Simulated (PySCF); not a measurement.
Nuclear quadrupole coupling in `N#C[C@H]1CO[SiH2]C[SiH2]1`

C4H9NOSi2.
Cartesian coordinates in Å at the GFN2-xTB level; atoms count from 1:
```xyz
17
C4H9NOSi2 angstrom
N      3.2545   -1.7737   -0.4682
C      2.1944   -1.3470   -0.5432
C      0.8856   -0.7817   -0.6074
C     -0.0617   -1.5423    0.3313
O     -1.3784   -1.0944    0.2323
Si    -1.9499    0.3846    0.5838
C     -0.8152    1.6932   -0.2218
Si     0.9802    1.0929   -0.1630
H      0.5152   -0.8922   -1.6315
H     -0.0717   -2.6084    0.0714
H      0.2940   -1.4491    1.3656
H     -1.9589    0.6180    2.0321
H     -3.2689    0.2774   -0.0177
H     -1.1123    1.8388   -1.2601
H     -0.9132    2.6622    0.2598
H      1.5561    1.1935    1.1820
H      1.8431    1.7403   -1.1554
```

Field gradients from the PBE0/pcSseg-1 density (PySCF, non-relativistic), principal values in atomic units, ordered |Vxx| ≤ |Vyy| ≤ |Vzz|:

```
atom      Vxx      Vyy      Vzz
  N1   0.4097   0.5393  -0.9490
  O5  -0.5826  -1.1340   1.7166
```

**Question.** Find the asymmetry η = (Vxx − Vyy)/Vzz and the couplings χ = eQV/h (234.96 MHz × Q in barn × V in au), with Q(14N) = 0.02044 b, Q(17O) = −0.0256 b.

**Answer.** 
| atom | environment | nucleus | η | χzz (MHz) | χxx (MHz) | χyy (MHz) |
| --- | --- | --- | --- | --- | --- | --- |
| N1 | nitrile nitrogen | 14N | 0.14 | -4.558 | 1.967 | 2.590 |
| O5 | silyl ether oxygen | 17O | 0.32 | -10.33 | 3.50 | 6.82 |

The tensor is traceless: Vxx + Vyy + Vzz = 0.

**Question.** What is Vzz at O5 in SI units (1 au = 9.71736 × 10²¹ V/m²)?

**Answer.** 1.7166 au = 16.681 × 10²¹ V/m².

**Question.** And the gradient at the other heavy atoms, for which no coupling is worked out here?

**Answer.** 
```
atom                  environment  Vzz (au)     η
  C2               nitrile carbon    -0.397  0.06
  C3  sp3 carbon bound to silicon     0.171  0.80
  C4   sp3 carbon bound to oxygen     0.366  0.55
 Si6         oxygen-bound silicon     0.449  0.65
  C7  sp3 carbon bound to silicon    -0.048  0.57
 Si8                 SiH2 silicon     0.302  0.46
```

**Question.** What couplings would deuterons (Q(2H) = 0.00286 b) have in place of the hydrogens, at this geometry?

**Answer.** 
| atom | bonded to | bond length (Å) | Vzz (au) | η | χzz (kHz) |
| --- | --- | --- | --- | --- | --- |
| H9 | C3 | 1.095 | 0.2986 | 0.04 | 201 |
| H10 | C4 | 1.097 | 0.2824 | 0.06 | 190 |
| H11 | C4 | 1.098 | 0.2817 | 0.06 | 189 |
| H12 | Si6 | 1.467 | 0.1564 | 0.02 | 105 |
| H13 | Si6 | 1.454 | 0.1672 | 0.00 | 112 |
| H14 | C7 | 1.090 | 0.3211 | 0.02 | 216 |
| H15 | C7 | 1.087 | 0.3282 | 0.01 | 221 |
| H16 | Si8 | 1.467 | 0.1592 | 0.01 | 107 |
| H17 | Si8 | 1.466 | 0.1591 | 0.01 | 107 |

Geometry: GFN2-xTB, one conformer, isolated molecule. GFN2-xTB bond lengths can be off by several hundredths of an ångström, more for odd bonds, and the gradients follow them. The basis is small and wasn't made for field gradients, so the couplings can be 20 % off.

The PBE0/pcSseg-1 NMR shielding run behind this (17 atoms in its input) took 93 s of wall time on one thread of Intel Xeon at 2.5 GHz, with a peak memory of 0.86 GiB. The host was shared with other jobs.
